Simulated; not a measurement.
Starting geometry of a relaxation: C2H5ClSi2 (intended: SMILES [SiH3][SiH2]C#CCl), torsions set: H6-Si1-Si2-C3 = 0 deg.

```xyz
10

Si    -1.5879    -0.5863     0.5497
Si     0.6369    -0.6581     0.3777
C      1.2043     0.7483    -0.6194
C      1.5792     1.6826    -1.2816
Cl     2.1160     3.0223    -2.2311
H     -2.0956     0.5832    -0.1827
H     -2.1607    -1.8123    -0.0255
H     -1.9660    -0.4831     1.9668
H      1.0384    -1.9143    -0.2724
H      1.2353    -0.5822     1.7185
```
Charge 0, spin multiplicity 1.

Does this structure survive relaxation with PBE0/def2-TZVP, restricted as run, and what comes out?

After 9 energy evaluations the energy has fallen by 26.74 kJ/mol and the intended bonds are there. The end point (Cs): first-order saddle, 101i cm⁻¹. The set torsions now read 0°. The lowest imaginary mode moves mainly H7, H8, H6. The symmetry of the start probably held the run here.
Followed downhill from there, the structure relaxes by a further 4.44 kJ/mol and now the bonds are those of the previous point (now against before: another conformation, C–Si–Si–H torsions 60/180° against 0/120°). The end point (Cs): minimum. The set torsions now read -60°.

Final geometry:
```xyz
10

Si    -1.6435    -0.5744     0.5569
Si     0.6989    -0.5210     0.5308
C      1.2663     0.7078    -0.6862
C      1.6023     1.5337    -1.5041
Cl     2.0628     2.6400    -2.5994
H     -2.1806     0.7590     0.9367
H     -2.1610    -0.9417    -0.7876
H     -2.1125    -1.5826     1.5460
H      1.2447    -1.8536     0.1607
H      1.2250    -0.1503     1.8711
```

Bonds are judged by distance (1.2 times the sum of covalent radii, 1.32 for bridging hydrogen, 1.5 where pieces are held stiffly; atoms across a flat four-ring of two O, N, S or halogen bridges, and doubly bridged s-block atoms, are not joined).
